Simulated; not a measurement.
Correlation energies from several functionals, in hartree. Species: Yb+ [Xe] 4f14 6s1; Am2+ [Rn] 5f7; K4+ [Ne] 3s2 3p3; Zn7+ [Ar] 3d5; Au [Xe] 4f14 5d10 6s1. Method: non-relativistic Kohn-Sham, exchange-only LDA, spin-polarised, spherical densities, point nucleus; computed with a radial shooting solver on a logarithmic mesh with Libxc functionals. Every spin shell is full or empty, so the densities are truly spherical. Functionals are evaluated on that one density, not self-consistently.

PW92: Yb+ -7.0683; Am2+ -9.9545; K4+ -1.2608; Zn7+ -2.1708; Au -8.2009
VWN5: Yb+ -7.0981; Am2+ -9.9940; K4+ -1.2674; Zn7+ -2.1815; Au -8.2346
PZ: Yb+ -7.0714; Am2+ -9.9583; K4+ -1.2539; Zn7+ -2.1581; Au -8.2070
Wigner: Yb+ -3.7056; Am2+ -4.9727; K4+ -0.71597; Zn7+ -1.1569; Au -4.2574
Chachiyo: Yb+ -6.9874; Am2+ -9.8444; K4+ -1.2363; Zn7+ -2.1311; Au -8.1100
PBE: Yb+ -4.1014; Am2+ -5.9371; K4+ -0.57199; Zn7+ -1.0798; Au -4.8286
AM05: Yb+ -6.6405; Am2+ -9.4166; K4+ -1.1441; Zn7+ -1.9979; Au -7.7257
OP (B88): Yb+ -3.6254; Am2+ -5.0364; K4+ -0.60513; Zn7+ -1.0773; Au -4.1959
TPSS: Yb+ -4.0993; Am2+ -5.9340; K4+ -0.57838; Zn7+ -1.0847; Au -4.8253
revTPSS: Yb+ -4.1361; Am2+ -5.9779; K4+ -0.59139; Zn7+ -1.0998; Au -4.8668
SCAN: Yb+ -4.1676; Am2+ -5.9931; K4+ -0.57391; Zn7+ -1.0669; Au -4.8733
r2SCAN: Yb+ -4.1857; Am2+ -6.0041; K4+ -0.57969; Zn7+ -1.0763; Au -4.8872
B95: Yb+ -5.0896; Am2+ -7.4223; K4+ -0.69677; Zn7+ -1.3332; Au -5.9777
Tao-Mo: Yb+ -4.0038; Am2+ -5.8227; K4+ -0.52637; Zn7+ -1.0236; Au -4.7199

Time and hardware: 5 timed runs behind this took 0.16 to 0.44 s of wall time each (median 0.42 s), on one thread (processor not recorded).
